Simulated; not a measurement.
Ac61+, configuration [Ar] 3d10. All-electron calculation, scalar-relativistic Kohn-Sham, BLYP, spin-polarised, spherical densities, finite nucleus; Fermi nuclear charge, rms radius 5.6697 fm. Program: a radial shooting solver on a logarithmic mesh with Libxc functionals.

Unscreened Slater integrals over Kohn-Sham orbitals (eV). They are taken over the spin-up orbitals.

| integral | value |
|---|---|
| F0(3d,3d) | 176.68 |
| F2(3d,3d) | 90.798 |
| F4(3d,3d) | 58.606 |
| F0(3d,3p) | 165.09 |
| F2(3d,3p) | 79.380 |
| G1(3d,3p) | 85.934 |
| G3(3d,3p) | 57.142 |
| F0(3d,3s) | 166.49 |
| G2(3d,3s) | 69.410 |
| F0(3p,3p) | 158.48 |
| F2(3p,3p) | 79.089 |
| F0(3p,3s) | 159.36 |
| G1(3p,3s) | 104.14 |
| F0(3s,3s) | 160.59 |

The run behind this took 0.13 s of wall time on one thread (processor not recorded).
